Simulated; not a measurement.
NiN, multiplicity 4 (lowest of 2S+1 = 2, 4, 6 at CCSD(T)/def2-TZVPP on PBE0 minima; our sources give no spin for the ground state, which may be another), most abundant isotopes (57.9353 and 14.0031 u). Constants from fifth-degree fits in 1/R to seven points on the lowest solution found; no spin–orbit coupling, no relativity up to Kr; ω_e x_e and α_e move by some per cent with the fit.

Run with an electronic-structure code (Gaussian orbitals).

```json
[
 {"level": "PBE/def2-TZVPP", "r_e (Å)": "1.6140", "ω_e (cm⁻¹)": "835.8", "ω_e x_e (cm⁻¹)": "6.75", "α_e (cm⁻¹)": "0.00561"}
]
```

Task: Derive the rotational constants, the centrifugal constant, the fundamental, the zero-point energy and the force constant.

Result: 
μ = 11.27732 u.
- PBE/def2-TZVPP: B_e = 16.8576/(μ r_e²) = 0.57380 cm⁻¹; B₀ = B_e − α_e/2 = 0.57099 cm⁻¹; D = 4B_e³/ω_e² = 1.08e-06 cm⁻¹; fundamental ω_e − 2ω_e x_e = 822 cm⁻¹; zero-point energy ω_e/2 − ω_e x_e/4 = 416 cm⁻¹; k = μ(2πcω_e)² = 464 N/m

T1 is above 0.05 at CCSD(T)/def2-TZVPP, so the choice of multiplicity at that level is uncertain.

The program is a quantum-chemistry and plane-wave code.
